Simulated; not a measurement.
The numbers below are computed, except where a source is named.
Bh IV, 104 electrons, occupied as [Rn] 5f14 6d4. Code: a radial shooting solver on a logarithmic mesh with Libxc functionals. Model: Dirac Kohn-Sham, PBE, spin-unpolarised, spherical densities, point nucleus; open shells fill j = l - 1/2 first.

Normalised radial functions P(r) = r R(r) (large component), r in bohr:

r	5d5/2	6p1/2	6p3/2
0.001882	0.0002	0.0520	0.0073
0.00297	0.0007	0.0753	0.0158
0.004724	0.0026	0.1106	0.0337
0.007512	0.0092	0.1591	0.0674
0.01195	0.0301	0.2118	0.1219
0.019	0.0903	0.2299	0.1839
0.03022	0.2337	0.1327	0.1910
0.04806	0.4732	-0.1263	0.0387
0.07583	0.6053	-0.3160	-0.2232
0.1206	0.1460	0.0146	-0.1703
0.1918	-0.7438	0.4341	0.3141
0.3051	-0.3767	-0.2276	0.0881
0.4852	1.1719	-0.4974	-0.5419
0.7717	1.2204	0.7524	0.2652
1.227	0.3407	1.0294	1.0146
1.936	0.0273	0.3550	0.5814
3.08	0.0004	0.0330	0.1013
4.898	0.0000	0.0005	0.0037
7.79	0.0000	0.0000	0.0000

5d5/2: eigenvalue -222.91 eV, 2 radial nodes at r = 0.130, 0.342 bohr, <r> = 0.661 bohr, 90 % of the charge inside 0.956 bohr. 6p1/2: eigenvalue -93.316 eV, 4 radial nodes at r = 0.0394, 0.119, 0.274, 0.596 bohr, <r> = 1.14 bohr, 90 % of the charge inside 1.64 bohr. 6p3/2: eigenvalue -65.375 eV, 4 radial nodes at r = 0.0515, 0.143, 0.321, 0.698 bohr, <r> = 1.39 bohr, 90 % of the charge inside 1.99 bohr.

Time and hardware: the run behind this took 0.23 s of wall time on one thread (processor not recorded).
